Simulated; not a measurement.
Relaxation of WO2(SMe)2 (C2H6O2S2W) with RKS r2SCAN-D4/def2-SVP.

```sh
$ dft run in.yaml --threads 2 --pin off --events-out ev --progress --plain --max-ram 32768MiB --backend cpu
```

```yaml
crystal:
  periodic: [false, false, false]
  atoms:
    - {symbol: W, position_ang: [0.181440, -0.548240, 0.846360]}
    - {symbol: O, position_ang: [0.242810, -0.461070, 2.519720]}
    - {symbol: O, position_ang: [1.615510, -0.536370, -0.029870]}
    - {symbol: S, position_ang: [-0.904720, 1.421780, 0.143990]}
    - {symbol: C, position_ang: [0.423320, 2.433540, 0.943980]}
    - {symbol: H, position_ang: [0.370830, 2.288920, 2.026830]}
    - {symbol: H, position_ang: [0.231280, 3.475780, 0.693120]}
    - {symbol: H, position_ang: [1.397330, 2.122240, 0.548390]}
    - {symbol: S, position_ang: [-1.168460, -2.283690, 0.071950]}
    - {symbol: C, position_ang: [-0.661110, -2.008820, -1.687810]}
    - {symbol: H, position_ang: [-0.749360, -0.947870, -1.944500]}
    - {symbol: H, position_ang: [-1.339150, -2.591260, -2.309100]}
    - {symbol: H, position_ang: [0.360280, -2.364950, -1.823070]}
basis:
  gaussian: {orbitals: def2-SVP}
hamiltonian: {xc: r2scan, dispersion: d4}
scf: {lower_state_search: "off"}
output: {orbitals: {seedname: orbitals}}
relax: {f_tol: 0.02, max_steps: 100}
```

Run time 2.9 min (2 threads of AMD EPYC 7R13 on a shared host).

Positions (Å) and forces (eV/Å) at steps 1, 2, 3, 4, 5, 6, 7, 8, 10, 11, 12, 13, 14, 15, 16, 17, 18, 19, 20, 21, 22, 23 of 40:

```xyz
13
step=1 energy=-29751.7108 eV
W     0.181   -0.548    0.846   -4.632    0.039   -2.527
O     0.243   -0.461    2.520    1.088   -0.044    3.011
O     1.616   -0.536   -0.030    3.122   -0.113   -0.660
S    -0.905    1.422    0.144    0.178   -0.175    0.226
C     0.423    2.434    0.944   -0.199   -0.243   -0.161
H     0.371    2.289    2.027    0.099    0.094    0.179
H     0.231    3.476    0.693   -0.028    0.318   -0.082
H     1.397    2.122    0.548    0.163    0.147    0.036
S    -1.168   -2.284    0.072    0.242    0.114    0.077
C    -0.661   -2.009   -1.688   -0.070   -0.008    0.311
H    -0.749   -0.948   -1.944    0.033    0.064   -0.141
H    -1.339   -2.591   -2.309   -0.264   -0.161   -0.167
H     0.360   -2.365   -1.823    0.267   -0.031   -0.100
13
step=2 energy=-29752.0046 eV
W     0.106   -0.507    0.815    1.176   -1.312    0.795
O     0.288   -0.653    2.542   -0.183    0.326   -1.231
O     1.676   -0.679    0.071   -1.069    0.429    0.464
S    -0.912    1.486    0.185    0.110    0.298    0.072
C     0.420    2.519    0.948   -0.041   -0.038   -0.030
H     0.401    2.393    2.039    0.033    0.084    0.030
H     0.207    3.561    0.687   -0.015    0.127   -0.011
H     1.403    2.234    0.546    0.025    0.070    0.000
S    -1.153   -2.291    0.058    0.014    0.102   -0.113
C    -0.669   -2.044   -1.713   -0.052   -0.034    0.168
H    -0.756   -0.986   -1.995    0.002    0.016   -0.094
H    -1.367   -2.635   -2.314   -0.090   -0.040   -0.049
H     0.357   -2.398   -1.867    0.090   -0.030    0.000
13
step=3 energy=-29751.9391 eV rejected
W     0.077   -0.638    0.818    2.438    1.940    0.960
O     0.265   -0.549    2.548   -0.269   -0.506   -1.349
O     1.685   -0.490    0.114   -1.801   -0.635    0.677
S    -0.846    1.444    0.245    0.061   -0.082    0.099
C     0.452    2.549    0.976   -0.078   -0.149   -0.085
H     0.444    2.457    2.071   -0.001   -0.039   -0.011
H     0.202    3.578    0.689   -0.117    0.002   -0.040
H     1.445    2.293    0.579   -0.043   -0.073   -0.005
S    -1.193   -2.381    0.009   -0.192   -0.369   -0.199
C    -0.695   -2.098   -1.752    0.034   -0.024    0.076
H    -0.767   -1.035   -2.022   -0.010    0.006   -0.034
H    -1.399   -2.669   -2.370   -0.022   -0.027   -0.026
H     0.330   -2.460   -1.905    0.000   -0.044   -0.061
13
step=4 energy=-29752.0770 eV
W     0.099   -0.522    0.803    0.544   -0.636    0.464
O     0.254   -0.635    2.523   -0.009    0.136   -0.720
O     1.667   -0.643    0.071   -0.569    0.186    0.321
S    -0.869    1.512    0.204    0.033    0.162    0.024
C     0.440    2.559    0.976   -0.020    0.090   -0.052
H     0.454    2.383    2.060    0.037    0.093    0.025
H     0.183    3.609    0.768    0.002   -0.073    0.029
H     1.421    2.327    0.538    0.004    0.051    0.009
S    -1.178   -2.293    0.032   -0.035    0.058   -0.022
C    -0.681   -2.095   -1.734    0.011   -0.005    0.024
H    -0.772   -1.047   -2.055    0.010   -0.047   -0.051
H    -1.373   -2.710   -2.326    0.016   -0.002    0.004
H     0.353   -2.445   -1.860   -0.024   -0.015   -0.055
13
step=5 energy=-29752.1127 eV
W     0.089   -0.551    0.810    0.153    0.021    0.027
O     0.248   -0.658    2.519    0.066   -0.018   -0.162
O     1.650   -0.622    0.080   -0.148   -0.012    0.185
S    -0.827    1.529    0.252   -0.028    0.046    0.021
C     0.457    2.617    1.003    0.009    0.080   -0.038
H     0.500    2.437    2.087    0.028    0.080   -0.025
H     0.157    3.661    0.806    0.015   -0.186    0.036
H     1.439    2.422    0.545   -0.051    0.030    0.027
S    -1.205   -2.298    0.002   -0.063    0.010   -0.064
C    -0.692   -2.148   -1.764    0.035    0.043   -0.011
H    -0.761   -1.107   -2.117    0.012   -0.089    0.017
H    -1.391   -2.763   -2.350    0.059    0.000    0.042
H     0.338   -2.519   -1.874   -0.087   -0.006   -0.055
13
step=6 energy=-29752.1215 eV
W     0.097   -0.558    0.820    0.039    0.114   -0.074
O     0.240   -0.690    2.526    0.061   -0.047    0.001
O     1.668   -0.621    0.116   -0.047   -0.021    0.095
S    -0.813    1.535    0.286   -0.010    0.011    0.021
C     0.461    2.650    1.015    0.019    0.017   -0.029
H     0.523    2.482    2.100    0.013    0.057   -0.032
H     0.137    3.683    0.813    0.005   -0.130    0.025
H     1.440    2.472    0.545   -0.050    0.016    0.022
S    -1.207   -2.289   -0.016   -0.052    0.009   -0.088
C    -0.700   -2.174   -1.788    0.038    0.067    0.018
H    -0.747   -1.137   -2.156    0.008   -0.073    0.033
H    -1.418   -2.781   -2.358    0.049   -0.012    0.040
H     0.319   -2.571   -1.903   -0.073   -0.009   -0.031
13
step=7 energy=-29752.1261 eV
W     0.088   -0.567    0.863    0.100   -0.036   -0.036
O     0.255   -0.813    2.555   -0.021   -0.011    0.063
O     1.650   -0.610    0.141   -0.064    0.027    0.021
S    -0.869    1.521    0.439    0.037    0.078    0.011
C     0.466    2.654    1.002   -0.066    0.121   -0.022
H     0.614    2.566    2.086    0.013   -0.028   -0.006
H     0.114    3.670    0.769    0.045   -0.012    0.008
H     1.403    2.456    0.465   -0.005   -0.013    0.002
S    -1.286   -2.188   -0.063    0.039   -0.124   -0.019
C    -0.681   -2.161   -1.802   -0.147   -0.060   -0.084
H    -0.713   -1.146   -2.222    0.023   -0.012    0.010
H    -1.374   -2.805   -2.365    0.028    0.043   -0.014
H     0.333   -2.575   -1.867    0.018    0.027    0.065
13
step=8 energy=-29752.1281 eV
W     0.067   -0.605    0.864    0.001   -0.007    0.093
O     0.211   -0.844    2.559    0.012   -0.022   -0.028
O     1.634   -0.682    0.159   -0.010    0.029    0.023
S    -0.838    1.514    0.437   -0.026    0.036   -0.035
C     0.476    2.678    0.984    0.023   -0.053    0.009
H     0.657    2.569    2.062   -0.001    0.004   -0.027
H     0.096    3.688    0.778   -0.001   -0.004    0.001
H     1.404    2.510    0.420   -0.017   -0.008    0.007
S    -1.285   -2.260   -0.058    0.025    0.062    0.080
C    -0.684   -2.146   -1.792    0.001   -0.045   -0.075
H    -0.763   -1.121   -2.179   -0.002   -0.005   -0.010
H    -1.332   -2.806   -2.386    0.009    0.013   -0.016
H     0.356   -2.496   -1.847   -0.012    0.000   -0.022
13
step=10 energy=-29752.1333 eV
W     0.070   -0.589    0.902    0.018    0.105    0.020
O     0.194   -0.855    2.594    0.003   -0.066   -0.007
O     1.648   -0.592    0.220    0.021    0.025    0.000
S    -0.880    1.517    0.501    0.010    0.003   -0.026
C     0.475    2.669    0.977    0.000   -0.051   -0.009
H     0.677    2.591    2.054    0.007    0.000    0.004
H     0.116    3.680    0.747   -0.006    0.010   -0.010
H     1.385    2.455    0.401   -0.008    0.007    0.002
S    -1.231   -2.253   -0.067   -0.087   -0.061    0.004
C    -0.684   -2.157   -1.821    0.051    0.029    0.020
H    -0.731   -1.128   -2.201    0.000   -0.008    0.001
H    -1.377   -2.787   -2.397   -0.003    0.001    0.017
H     0.338   -2.551   -1.910   -0.007    0.007   -0.014
13
step=11 energy=-29752.1357 eV
W     0.061   -0.595    0.916    0.001    0.053    0.088
O     0.176   -0.905    2.603   -0.002   -0.009   -0.051
O     1.643   -0.568    0.244    0.017   -0.006   -0.010
S    -0.897    1.511    0.535    0.047    0.035    0.012
C     0.477    2.663    0.960    0.008   -0.073    0.003
H     0.709    2.599    2.033   -0.007   -0.005   -0.049
H     0.117    3.674    0.728   -0.014    0.009   -0.010
H     1.372    2.439    0.361   -0.038    0.004    0.024
S    -1.233   -2.258   -0.068   -0.043   -0.032    0.013
C    -0.678   -2.144   -1.817    0.039    0.014    0.005
H    -0.728   -1.111   -2.188   -0.002   -0.002   -0.010
H    -1.364   -2.772   -2.402   -0.003    0.005    0.004
H     0.346   -2.532   -1.904   -0.002    0.006   -0.020
13
step=12 energy=-29752.1371 eV
W     0.051   -0.603    0.939   -0.017   -0.062    0.088
O     0.157   -0.946    2.621   -0.006    0.035   -0.077
O     1.635   -0.563    0.273    0.001    0.007   -0.002
S    -0.919    1.501    0.568    0.088    0.058    0.033
C     0.477    2.651    0.935    0.010   -0.081    0.005
H     0.741    2.598    2.003   -0.018   -0.002   -0.079
H     0.117    3.661    0.701   -0.014    0.002   -0.006
H     1.352    2.412    0.312   -0.058    0.009    0.041
S    -1.226   -2.269   -0.066   -0.011    0.015    0.022
C    -0.669   -2.120   -1.811    0.038    0.015    0.004
H    -0.727   -1.081   -2.165   -0.006   -0.007   -0.007
H    -1.347   -2.744   -2.408   -0.005    0.004    0.001
H     0.359   -2.496   -1.902   -0.001    0.005   -0.022
13
step=13 energy=-29752.1387 eV
W     0.039   -0.621    0.970    0.009   -0.046    0.079
O     0.135   -0.983    2.648   -0.010    0.034   -0.083
O     1.627   -0.552    0.314   -0.033   -0.016    0.009
S    -0.940    1.480    0.607    0.131    0.084    0.043
C     0.477    2.630    0.903    0.011   -0.094    0.010
H     0.778    2.596    1.962   -0.033   -0.006   -0.122
H     0.114    3.638    0.662   -0.017   -0.009   -0.001
H     1.329    2.373    0.253   -0.089    0.011    0.070
S    -1.220   -2.287   -0.062    0.026    0.039    0.001
C    -0.658   -2.085   -1.803    0.021    0.011   -0.002
H    -0.729   -1.039   -2.132   -0.009   -0.025    0.006
H    -1.327   -2.704   -2.418    0.001    0.012    0.004
H     0.375   -2.446   -1.901   -0.008    0.007   -0.014
13
step=14 energy=-29752.1404 eV
W     0.034   -0.639    1.000   -0.012   -0.065   -0.010
O     0.116   -1.014    2.675   -0.011    0.008   -0.002
O     1.625   -0.571    0.354   -0.011    0.008    0.004
S    -0.951    1.458    0.637    0.157    0.118    0.038
C     0.475    2.615    0.873    0.009   -0.102    0.018
H     0.806    2.598    1.925   -0.044   -0.005   -0.149
H     0.103    3.618    0.624   -0.012   -0.017    0.004
H     1.308    2.346    0.203   -0.100    0.015    0.086
S    -1.212   -2.298   -0.060    0.035    0.044   -0.022
C    -0.649   -2.052   -1.797    0.007    0.017   -0.002
H    -0.736   -0.999   -2.105   -0.009   -0.050    0.022
H    -1.308   -2.668   -2.425    0.006    0.019    0.012
H     0.389   -2.395   -1.903   -0.015    0.010    0.001
13
step=15 energy=-29752.1425 eV
W     0.025   -0.674    1.040    0.050    0.038    0.012
O     0.079   -1.068    2.712   -0.016   -0.026    0.003
O     1.626   -0.585    0.421   -0.017   -0.014    0.000
S    -0.952    1.429    0.691    0.148    0.146    0.019
C     0.476    2.601    0.833    0.013   -0.129    0.043
H     0.849    2.617    1.872   -0.067   -0.012   -0.195
H     0.087    3.594    0.569   -0.010   -0.032    0.014
H     1.283    2.317    0.138   -0.106    0.013    0.104
S    -1.199   -2.320   -0.062    0.036    0.033   -0.075
C    -0.641   -2.011   -1.793   -0.004    0.031    0.002
H    -0.757   -0.951   -2.071   -0.003   -0.094    0.035
H    -1.285   -2.626   -2.437    0.017    0.031    0.021
H     0.407   -2.323   -1.912   -0.041    0.015    0.018
13
step=16 energy=-29752.1439 eV
W     0.028   -0.693    1.100    0.028   -0.152    0.051
O     0.043   -1.157    2.756   -0.043    0.051   -0.083
O     1.641   -0.599    0.511   -0.052    0.031   -0.012
S    -0.973    1.402    0.768    0.243    0.185    0.041
C     0.470    2.569    0.778    0.008   -0.102    0.072
H     0.896    2.631    1.798   -0.105   -0.021   -0.271
H     0.071    3.552    0.488    0.007   -0.050    0.032
H     1.238    2.247    0.055   -0.120    0.031    0.140
S    -1.184   -2.307   -0.062    0.091    0.044   -0.119
C    -0.628   -1.951   -1.788   -0.013    0.063    0.026
H    -0.778   -0.889   -2.045    0.013   -0.145    0.048
H    -1.254   -2.575   -2.445    0.029    0.040    0.033
H     0.430   -2.230   -1.914   -0.085    0.025    0.042
13
step=17 energy=-29752.1485 eV
W     0.014   -0.714    1.115    0.047    0.006    0.155
O     0.010   -1.189    2.768   -0.020    0.003   -0.109
O     1.630   -0.600    0.542   -0.023   -0.003   -0.017
S    -0.967    1.399    0.833    0.196    0.155   -0.006
C     0.474    2.565    0.758    0.008   -0.135    0.062
H     0.934    2.656    1.760   -0.105   -0.038   -0.238
H     0.065    3.540    0.454    0.000   -0.049    0.022
H     1.217    2.221    0.020   -0.105    0.040    0.134
S    -1.171   -2.331   -0.070    0.038    0.034   -0.102
C    -0.622   -1.933   -1.788    0.003    0.046    0.033
H    -0.798   -0.871   -2.025    0.015   -0.119    0.022
H    -1.230   -2.560   -2.456    0.027    0.037    0.022
H     0.443   -2.183   -1.913   -0.080    0.022    0.021
13
step=18 energy=-29752.1531 eV
W    -0.001   -0.720    1.140    0.039   -0.030    0.018
O    -0.010   -1.248    2.775   -0.017    0.021    0.012
O     1.613   -0.602    0.562    0.012   -0.003   -0.001
S    -0.968    1.404    0.893    0.140    0.119    0.006
C     0.475    2.555    0.734   -0.018   -0.135    0.042
H     0.969    2.666    1.714   -0.073   -0.030   -0.157
H     0.062    3.524    0.420   -0.001   -0.027    0.006
H     1.189    2.185   -0.018   -0.074    0.041    0.095
S    -1.166   -2.331   -0.074    0.011    0.045   -0.065
C    -0.613   -1.908   -1.781    0.008    0.014    0.030
H    -0.814   -0.851   -2.011    0.010   -0.062    0.001
H    -1.197   -2.546   -2.460    0.022    0.028    0.014
H     0.459   -2.129   -1.894   -0.059    0.018    0.001
13
step=19 energy=-29752.1604 eV
W    -0.004   -0.749    1.211   -0.099    0.012    0.055
O    -0.072   -1.331    2.827    0.002    0.000   -0.052
O     1.621   -0.626    0.668    0.056    0.016   -0.002
S    -0.971    1.387    1.033    0.300    0.112   -0.055
C     0.468    2.506    0.663   -0.040   -0.202    0.087
H     1.049    2.667    1.588   -0.093   -0.052   -0.161
H     0.037    3.460    0.335   -0.021    0.005   -0.021
H     1.110    2.084   -0.126   -0.109    0.062    0.124
S    -1.147   -2.312   -0.089   -0.035    0.018    0.035
C    -0.596   -1.830   -1.774    0.095   -0.046   -0.013
H    -0.862   -0.786   -1.991    0.001   -0.005   -0.014
H    -1.124   -2.494   -2.476    0.052    0.057    0.048
H     0.492   -1.977   -1.868   -0.109    0.022   -0.032
13
step=20 energy=-29752.1648 eV
W    -0.008   -0.778    1.252   -0.032   -0.022    0.159
O    -0.114   -1.407    2.850   -0.001    0.092   -0.139
O     1.629   -0.638    0.745   -0.003   -0.045   -0.013
S    -0.954    1.366    1.096    0.300    0.189   -0.066
C     0.462    2.478    0.611   -0.023   -0.247    0.139
H     1.099    2.656    1.496   -0.142   -0.069   -0.210
H     0.009    3.426    0.290   -0.028   -0.009   -0.007
H     1.054    2.041   -0.210   -0.119    0.059    0.157
S    -1.151   -2.304   -0.092    0.037    0.038    0.004
C    -0.583   -1.775   -1.758    0.070   -0.048   -0.053
H    -0.875   -0.734   -1.961    0.003   -0.030   -0.007
H    -1.080   -2.442   -2.480    0.058    0.076    0.053
H     0.511   -1.889   -1.840   -0.121    0.014   -0.016
13
step=21 energy=-29752.1726 eV
W    -0.009   -0.789    1.296    0.056   -0.163    0.186
O    -0.151   -1.427    2.889    0.000    0.089   -0.240
O     1.638   -0.689    0.805   -0.087    0.041    0.027
S    -0.945    1.356    1.165    0.303    0.222   -0.090
C     0.447    2.440    0.567   -0.011   -0.208    0.130
H     1.148    2.621    1.405   -0.182   -0.064   -0.240
H    -0.018    3.388    0.262    0.010   -0.024    0.012
H     0.975    1.986   -0.288   -0.102    0.072    0.178
S    -1.137   -2.285   -0.094    0.025    0.037   -0.035
C    -0.563   -1.721   -1.750    0.024   -0.003   -0.004
H    -0.877   -0.683   -1.941    0.005   -0.057    0.008
H    -1.040   -2.387   -2.485    0.026    0.055    0.043
H     0.531   -1.809   -1.832   -0.064    0.003    0.024
13
step=22 energy=-29752.1838 eV
W    -0.017   -0.803    1.326    0.134   -0.061    0.255
O    -0.185   -1.455    2.910   -0.003    0.070   -0.222
O     1.638   -0.677    0.867   -0.142   -0.025    0.009
S    -0.929    1.352    1.234    0.189    0.129   -0.068
C     0.434    2.390    0.522    0.002   -0.150    0.046
H     1.203    2.557    1.297   -0.165   -0.045   -0.197
H    -0.035    3.345    0.245    0.044   -0.017    0.010
H     0.880    1.919   -0.371   -0.080    0.089    0.188
S    -1.135   -2.273   -0.098    0.050    0.027   -0.079
C    -0.542   -1.666   -1.733   -0.037    0.005    0.025
H    -0.869   -0.631   -1.908   -0.006   -0.033    0.001
H    -0.995   -2.323   -2.489   -0.005    0.020   -0.001
H     0.553   -1.736   -1.803    0.018   -0.009    0.033
13
step=23 energy=-29752.1932 eV
W    -0.027   -0.811    1.397    0.170   -0.214   -0.060
O    -0.232   -1.536    2.943   -0.026    0.131   -0.105
O     1.634   -0.723    0.947   -0.149    0.035    0.053
S    -0.896    1.363    1.333    0.138    0.091   -0.013
C     0.409    2.341    0.457    0.121   -0.162    0.010
H     1.270    2.491    1.137   -0.237   -0.043   -0.213
H    -0.059    3.308    0.224    0.063   -0.018   -0.006
H     0.739    1.851   -0.478   -0.100    0.126    0.272
S    -1.124   -2.228   -0.101    0.030    0.049   -0.027
C    -0.510   -1.595   -1.717   -0.025   -0.002    0.072
H    -0.851   -0.565   -1.887   -0.012    0.014   -0.007
H    -0.938   -2.249   -2.489   -0.015   -0.003   -0.004
H     0.586   -1.647   -1.765    0.041   -0.005    0.029
```

In the def2 sets W takes a core potential; there is no spin–orbit coupling.
